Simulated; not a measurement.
The numbers below are computed, except where a source is named.
Problem. Isoelectronic series with 15 electrons, each ion in its NIST ground configuration. Code: a radial shooting solver on a logarithmic mesh with Libxc functionals. Model: Dirac Kohn-Sham, PBE, spin-unpolarised, spherical densities, finite nucleus; open shells fill j = l - 1/2 first; Fermi nuclear charge, rms radius of each element as measured or else 0.836 A^(1/3) + 0.57 fm. Total energies (hartree) and mean radii <r> (bohr):

ion,configuration,E (hartree),3p3/2,3p1/2,3s1/2
Ho52+,[Ne] 3s2 3p3,-9863.6020,0.2084,0.1981,0.2102
Er53+,[Ne] 3s2 3p3,-10193.2963,0.2048,0.1943,0.2062
Tm54+,[Ne] 3s2 3p3,-10529.5077,0.2013,0.1906,0.2024
Yb55+,[Ne] 3s2 3p3,-10872.2284,0.1979,0.1870,0.1988
Lu56+,[Ne] 3s2 3p3,-11221.6064,0.1946,0.1836,0.1952
Hf57+,[Ne] 3s2 3p3,-11577.7704,0.1914,0.1802,0.1917
Ta58+,[Ne] 3s2 3p3,-11940.7483,0.1883,0.1769,0.1883
W59+,[Ne] 3s2 3p3,-12310.6420,0.1853,0.1738,0.1850
Os61+,[Ne] 3s2 3p3,-13071.5813,0.1795,0.1677,0.1787
Ir62+,[Ne] 3s2 3p3,-13462.8761,0.1767,0.1647,0.1756
Pt63+,[Ne] 3s2 3p3,-13861.4785,0.1741,0.1619,0.1727
Au64+,[Ne] 3s2 3p3,-14267.5532,0.1715,0.1591,0.1698
Hg65+,[Ne] 3s2 3p3,-14681.1810,0.1689,0.1564,0.1670
Tl66+,[Ne] 3s2 3p3,-15102.5326,0.1665,0.1537,0.1642
Pb67+,[Ne] 3s2 3p3,-15531.6928,0.1641,0.1511,0.1615
Bi68+,[Ne] 3s2 3p3,-15968.8271,0.1617,0.1486,0.1589
Po69+,[Ne] 3s2 3p3,-16414.0232,0.1594,0.1461,0.1564
At70+,[Ne] 3s2 3p3,-16867.6133,0.1572,0.1437,0.1538
Rn71+,[Ne] 3s2 3p3,-17329.1891,0.1551,0.1414,0.1514
Fr72+,[Ne] 3s2 3p3,-17799.6788,0.1529,0.1390,0.1490
Ra73+,[Ne] 3s2 3p3,-18278.8429,0.1509,0.1368,0.1466

Estimate the row of Re60+ ([Ne] 3s2 3p3).

Solution. E (hartree) -12687.5673; 3p3/2 0.1823; 3p1/2 0.1707; 3s1/2 0.1818.

Run times: 22 timed runs behind this took 0.05 to 0.06 s of wall time each (median 0.06 s), on one thread (processor not recorded).
